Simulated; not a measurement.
Input:

Input:
```yaml
crystal:
  periodic: [false, false, false]
  atoms:
    - {symbol: O, position_ang: [-1.15161499, -0.07022744, 0.13970715]}
    - {symbol: H, position_ang: [-0.08967288, -0.05079669, -0.00592283]}
    - {symbol: H, position_ang: [-1.49646346, 0.62980952, 0.72351125]}
    - {symbol: H, position_ang: [-1.54047564, -0.93729943, 0.35255106]}
    - {symbol: O, position_ang: [1.31227691, 0.15945957, -0.17069134]}
    - {symbol: H, position_ang: [1.84131658, -0.35557039, -0.82226602]}
basis:
  gaussian:
    orbitals: def2-TZVP
hamiltonian:
  xc: {name: PBE0}
total_charge: 1
magnetization: {spin_polarized: true, initial_magnetization: 1}
relax: {f_tol: 0.003, max_steps: 100}
```

Task: Predict the final energy.

Result: -152.37954 Eh (PBE0/def2-TZVP). The basis has 86 functions.

It need not be the lowest isomer of its formula.
